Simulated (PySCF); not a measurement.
Isomers of C8H14Si, one GFN2-xTB conformer each. Single-point energies are computed at PBE0/pcSseg-1 (PySCF, gas phase, no added dispersion term), electronic only.

Question: Rank them by PBE0/pcSseg-1 energy, lowest first (kcal/mol).
A. `[CH2:1]=[CH:2]/[CH:3]=[C:4](/[CH3:5])[CH2:6][SiH2:7][CH:8]=[CH2:9]` with C1–C2–C3–C4 179°, C3–C4–C6–Si7 -90°, C4–C6–Si7–C8 61°, C6–Si7–C8–C9 133°
B. `[CH2:1]=[CH:2][C@@H:3]1[SiH2:4][CH2:5][C@H:6]1[C:7](=[CH2:8])[CH3:9]` with C1–C2–C3–Si4 -116°, C5–C6–C7–C8 51°
C. `[CH2:1]=[CH:2][C@@H:3]([CH2:4][CH3:5])[C:6]1=[CH:7][SiH2:8][CH2:9]1` with C1–C2–C3–C4 121°, C2–C3–C4–C5 -176°, C2–C3–C6–C7 113°
D. `[CH2:1]=[CH:2][SiH2:3][C:4]1=[C:5]([CH2:6][CH3:7])[CH2:8][CH2:9]1` with C1–C2–Si3–C4 -11°, C2–Si3–C4–C5 100°, C4–C5–C6–C7 -96°

Answer: A (0.0), C (2.9), D (5.7), B (7.9).

As drawn, the highest has a four-membered ring, which the lowest lacks. Neighbours under 2.5 kcal/mol apart (C=C[SiH2]C1=C(CC)CC1 and C=C[C@@H]1[SiH2]C[C@H]1C(=C)C) can change places with a better method, another conformer or zero-point energy. GFN2-xTB itself gives, in the same order: 9.4, 3.4, 5.2, 0.0. GFN2-xTB puts C=C[C@@H]1[SiH2]C[C@H]1C(=C)C lowest instead; measured from each level's own lowest isomer, the values differ by up to 9.4 kcal/mol (C=C/C=C(/C)C[SiH2]C=C: 9.4 against 0.0).

Q: Which frontier levels, dipoles and rotational constants go with these structures?

A: 
| SMILES | HOMO (eV, PBE0/pcSseg-1) | LUMO (eV) | dipole (D) | A, B, C (MHz) |
| --- | --- | --- | --- | --- |
| C=C/C=C(/C)C[SiH2]C=C | -6.15 | -0.76 | 0.38 | 1397, 1061, 670.0 |
| C=C[C@@H](CC)C1=C[SiH2]C1 | -7.18 | -0.16 | 0.55 | 1826, 935.1, 720.6 |
| C=C[SiH2]C1=C(CC)CC1 | -6.93 | -0.14 | 1.08 | 1689, 944.4, 809.6 |
| C=C[C@@H]1[SiH2]C[C@H]1C(=C)C | -6.59 | -0.01 | 0.59 | 1631, 1110, 787.0 |

Q: As an exercise, what shares would exp(−E/RT) give at 2000 K from these electronic energies alone (no entropy, no degeneracies)?

A: RT = 3.974 kcal/mol: C=C/C=C(/C)C[SiH2]C=C 54.0 %, C=C[C@@H](CC)C1=C[SiH2]C1 25.9 %, C=C[SiH2]C1=C(CC)CC1 12.8 %, C=C[C@@H]1[SiH2]C[C@H]1C(=C)C 7.3 %.

Run times: 4 timed runs behind this (PBE0/pcSseg-1 NMR shielding; inputs of 23 atoms) took 38 s to 2.4 min of wall time each, on one thread of various Arm Neoverse and Intel Xeon processors. The hosts were shared, so the times are rough.
